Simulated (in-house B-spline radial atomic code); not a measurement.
Inner levels of lawrencium as electrons are removed. A shift is the extra binding of the orbital against the neutral atom ([Rn] 5f14 7s2 7p1/2(1)). The density at the nucleus is averaged over the nuclear charge. Computed with a radial B-spline atomic code at the basis-set limit: Dirac-Hartree-Fock, jj configuration that fills j = l - 1/2 first, finite nuclei.

A number in brackets counts the electrons of a j subshell.

```json
{"ion": "Lr46+", "configuration": "[Kr] 4d10 4f5/2(6) 4f7/2(5)", "shift of 4f5/2 (eV)": "1731.01", "shift of 4s1/2 (eV)": "1731.58", "shift of 4p1/2 (eV)": "1737.4", "radius of 4f5/2 (bohr)": "0.26737", "radius of 4s1/2 (bohr)": "0.26047", "radius of 4p1/2 (bohr)": "0.25643", "Σ<r²> (bohr²)": "2.8846", "change of density at nucleus (bohr⁻³)": "-39703.1"}
{"ion": "Lr47+", "configuration": "[Kr] 4d10 4f5/2(6) 4f7/2(4)", "shift of 4f5/2 (eV)": "1813.99", "shift of 4s1/2 (eV)": "1813.42", "shift of 4p1/2 (eV)": "1820.43", "radius of 4f5/2 (bohr)": "0.26523", "radius of 4s1/2 (bohr)": "0.25969", "radius of 4p1/2 (bohr)": "0.25556", "Σ<r²> (bohr²)": "2.7703", "change of density at nucleus (bohr⁻³)": "-38310.2"}
{"ion": "Lr48+", "configuration": "[Kr] 4d10 4f5/2(6) 4f7/2(3)", "shift of 4f5/2 (eV)": "?", "shift of 4s1/2 (eV)": "?", "shift of 4p1/2 (eV)": "?", "radius of 4f5/2 (bohr)": "?", "radius of 4s1/2 (bohr)": "?", "radius of 4p1/2 (bohr)": "?", "Σ<r²> (bohr²)": "?", "change of density at nucleus (bohr⁻³)": "?"}
{"ion": "Lr49+", "configuration": "[Kr] 4d10 4f5/2(6) 4f7/2(2)", "shift of 4f5/2 (eV)": "1983.06", "shift of 4s1/2 (eV)": "1979.62", "shift of 4p1/2 (eV)": "1989.08", "radius of 4f5/2 (bohr)": "0.26107", "radius of 4s1/2 (bohr)": "0.25811", "radius of 4p1/2 (bohr)": "0.25381", "Σ<r²> (bohr²)": "2.5517", "change of density at nucleus (bohr⁻³)": "-35396.9"}
{"ion": "Lr50+", "configuration": "[Kr] 4d10 4f5/2(6) 4f7/2(1)", "shift of 4f5/2 (eV)": "?", "shift of 4s1/2 (eV)": "?", "shift of 4p1/2 (eV)": "?", "radius of 4f5/2 (bohr)": "?", "radius of 4s1/2 (bohr)": "?", "radius of 4p1/2 (bohr)": "?", "Σ<r²> (bohr²)": "?", "change of density at nucleus (bohr⁻³)": "?"}
{"ion": "Lr51+", "configuration": "[Kr] 4d10 4f5/2(6)", "shift of 4f5/2 (eV)": "2156.23", "shift of 4s1/2 (eV)": "2149.13", "shift of 4p1/2 (eV)": "2161.15", "radius of 4f5/2 (bohr)": "0.25708", "radius of 4s1/2 (bohr)": "0.25651", "radius of 4p1/2 (bohr)": "0.25203", "Σ<r²> (bohr²)": "2.3454", "change of density at nucleus (bohr⁻³)": "-32313.4"}
```

(1) Fill in the row of Lr48+.

(2) Fill in the row of Lr50+.

Answers

(1) shift of 4f5/2 (eV): 1898.01; shift of 4s1/2 (eV): 1896.1; shift of 4p1/2 (eV): 1904.32; radius of 4f5/2 (bohr): 0.26313; radius of 4s1/2 (bohr): 0.25891; radius of 4p1/2 (bohr): 0.25469; Σ<r²> (bohr²): 2.6594; change of density at nucleus (bohr⁻³): -36874.6.

(2) shift of 4f5/2 (eV): 2069.13; shift of 4s1/2 (eV): 2063.96; shift of 4p1/2 (eV): 2074.69; radius of 4f5/2 (bohr): 0.25905; radius of 4s1/2 (bohr): 0.25731; radius of 4p1/2 (bohr): 0.25292; Σ<r²> (bohr²): 2.4471; change of density at nucleus (bohr⁻³): -33876.4.

Timing: 7 timed runs behind this took 0.62 to 2 s of wall time each (median 0.92 s), on one thread (processor not recorded).
